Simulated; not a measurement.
Born–Oppenheimer molecular dynamics of AlBClH5OSi (10 atoms, charge 0, multiplicity 1). It starts from a relaxed structure.

Method: UKS r2SCANh-D4/STO-3G.

```json
{
 "ensemble": "NVE (velocity Verlet)",
 "time step": "0.5 fs",
 "steps asked": "96",
 "starting velocities drawn for": "2000 K",
 "seed": "94411"
}
```

First frame:

```xyz
10
Properties=species:S:1:pos:R:3
Al -0.732 -0.689 1.570
O -0.208 -1.438 0.062
B 0.311 -0.918 -1.010
Si 0.590 1.072 -1.066
Cl -0.205 1.508 0.935
H 0.234 -0.966 2.671
H -2.219 -0.665 1.675
H 0.624 -1.558 -1.946
H -0.222 1.937 -1.897
H 1.910 1.665 -0.990
```

Problem. What does the run give?

Solution. The run went to its last step.

```json
{"steps done": "96", "time covered": "48 fs", "mean temperature over the second half": "966 K", "spread of the potential energy over the second half": "11.7 meV per atom", "mean potential energy of the second half above the start": "107.1 meV per atom"}
```

The conserved energy stayed within 0.4 meV per atom of its start (net change 0.31 meV per atom), so the integration is sound. A run of 0.048 ps of so small a system gives no equilibrium averages. Limits of this set-up: minimal basis.

Problem. What happens to the structure?

Solution. The same pairs are bonded in the first frame and the last. Pairs count as bonded within 1.25 times the sum of covalent radii (0.12 Å more for H–H). Another seed would give other details.

Problem. How do temperature and energy run in time?

Solution. 
```
time (fs)  T (K)  potential energy less start (eV)  conserved less start (meV/atom)
        0   2000                             0.000                             0.00
      1.5   1850                             0.156                             0.12
        3   1541                             0.477                             0.27
      4.5   1260                             0.768                             0.27
        6   1023                             1.013                             0.23
      7.5    791                             1.253                             0.30
        9    658                             1.391                             0.40
     10.5    713                             1.333                             0.25
       12    793                             1.250                             0.12
     13.5    747                             1.297                             0.22
       15    681                             1.367                             0.34
     16.5    731                             1.315                             0.27
       18    823                             1.219                             0.16
     19.5    839                             1.203                             0.24
       21    858                             1.183                             0.26
     22.5    904                             1.135                             0.18
       24    898                             1.142                             0.20
     25.5    852                             1.189                             0.27
       27    860                             1.182                             0.31
     28.5    973                             1.064                             0.23
       30   1102                             0.931                             0.17
     31.5   1186                             0.844                             0.19
       33   1213                             0.815                             0.08
     34.5   1090                             0.943                             0.18
       36    931                             1.109                             0.33
     37.5    913                             1.127                             0.27
       39    973                             1.063                             0.11
     40.5    924                             1.114                             0.16
       42    833                             1.210                             0.34
     43.5    879                             1.161                             0.19
       45    920                             1.118                             0.16
     46.5    901                             1.139                             0.29
       48    964                             1.075                             0.31
```

Time of the run: 12 min on 1 thread of Arm Neoverse V1, on a shared host, peak memory 0.22 GiB.
